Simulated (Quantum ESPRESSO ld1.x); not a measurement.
Species: P10+. Configuration: [He] 2s2 2p1. Calculated with ld1.x of Quantum ESPRESSO 7.5: non-relativistic Kohn-Sham, LDA (Slater exchange, Perdew-Wang correlation), spin-polarised, spherical densities, point nucleus; open shells are filled with parallel spins first.

Unscreened Slater integrals over Kohn-Sham orbitals (eV). They are taken over the spin-up orbitals.

F0(2p,2p): 62.384
F2(2p,2p): 29.776
F0(2p,2s): 57.272
G1(2p,2s): 32.874
F0(2p,1s): 84.793
G1(2p,1s): 14.762
F0(2s,2s): 54.005
F0(2s,1s): 75.613
G0(2s,1s): 7.1967
F0(1s,1s): 246.51

Derived for the open shells (J is the average intra-shell exchange parameter used in DFT+U). 2p: J = F2/5 = 5.955 eV.

Run time: the calculation behind this took 1 s of wall time on one thread (processor not recorded).
